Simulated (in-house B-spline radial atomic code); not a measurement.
Ra IV (Ra3+) is squeezed into an impenetrable sphere of radius R (the orbitals vanish at R). Level of theory: Dirac-Hartree-Fock, average of configuration, Fermi nucleus of rms radius 5.7211 fm; calculated with a radial B-spline atomic code at the basis-set limit.

Energies in eV above the free ion in [Xe] 4f14 5d10 6s2 6p5:

```
R (bohr)  highest level (eV)  [Xe] 4f14 5d10 6s2 6p5  [Xe] 4f14 5d9 6s2 6p5 6f1  [Kr] 4d10 4f14 5s2 5p5 5d10 6s2 6p5 6d1
    8.52               -42.2               1.396e-05                      90.82                                    181.4
    6.99               -42.2                0.001201                      92.21                                    181.5
    5.45               -42.1                 0.08335                      96.77                                    181.9
    4.56               -41.7                   0.825                      103.8                                    183.5
    3.42               -37.4                   13.01                      135.6                                    200.8
    3.18               -34.6                   22.87                      153.4                                    213.4
    2.52               -14.4                   109.7                      279.7                                    319.5
    2.29                2.42                   194.2                      389.4                                    419.4
    1.82                84.6                   681.1                      970.5                                    980.4
    1.48                 251                    1888                       2321                                     2323
```

(1) Does [Xe] 4f14 5d9 6s2 6p5 6f1 fall below [Xe] 4f14 5d10 6s2 6p5 under compression?

(2) Does [Kr] 4d10 4f14 5s2 5p5 5d10 6s2 6p5 6d1 fall below [Xe] 4f14 5d10 6s2 6p5 under compression?

The highest level is first positive in the row R = 2.29 bohr, pushed up by confinement above the zero of the free ion's potential. Each configuration is held fixed and needn't be the lowest in the sphere.

## Answers

(1) No, it stays above over the whole range.

(2) No, it stays above over the whole range.

Cost: 31 timed runs behind this took 1 to 3.7 s of wall time each (median 1.4 s), on one thread (processor not recorded).
